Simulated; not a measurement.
The numbers below are computed, except where a source is named.
Ionisation of the lawrencium ion Lr3+, [Rn] 5f14, to [Rn] 5f13 as the strength of local exchange is varied. Code: a radial shooting solver on a logarithmic mesh with Libxc functionals. Model: scalar-relativistic Kohn-Sham, Slater X-alpha exchange (alpha = 2/3 is LDA exchange), no correlation, spin-unpolarised, spherical densities, finite nucleus; Fermi nuclear charge, rms radius 5.95 fm (estimated from 0.836 A^(1/3) + 0.57 fm).

\begin{tabular}{lrrrrr}
alpha & E(Lr3+) (hartree) & exchange (hartree) & IE (eV) & -e of the level emptied (eV) & <r> of it (bohr) \\ \hline
0.565 & -37376.5284 & -467.1688 & 41.698 & 33.231 (5f) & 1.001 \\
0.667 & -37461.8440 & -552.8357 & 44.761 & 36.086 (5f) & 0.9850 \\
0.681 & -37473.5700 & -564.6254 & 45.190 & 36.488 (5f) & 0.9829 \\
0.695 & -37485.2999 & -576.4228 & 45.622 & 36.891 (5f) & 0.9808 \\
0.798 & -37571.7172 & -663.4514 & 48.860 & 39.930 (5f) & 0.9660 \\
\end{tabular}

NIST Atomic Spectra Database: 43.6 +/- 0.4 eV (semi-empirical). The Delta-SCF value meets it near alpha = 0.63. Spin polarisation and multiplet splitting are left out, so open shells lie too high by an amount that depends on their filling. Spin-orbit splitting is averaged out at the scalar-relativistic level.

Beside tabulated values, note that spin-unpolarised runs miss the spin-polarisation part of the exchange energy of open shells, and scalar-relativistic runs lack spin-orbit coupling.

Time and hardware: 10 timed runs behind this took 0.17 to 0.18 s of wall time each (median 0.17 s), on one thread (processor not recorded).
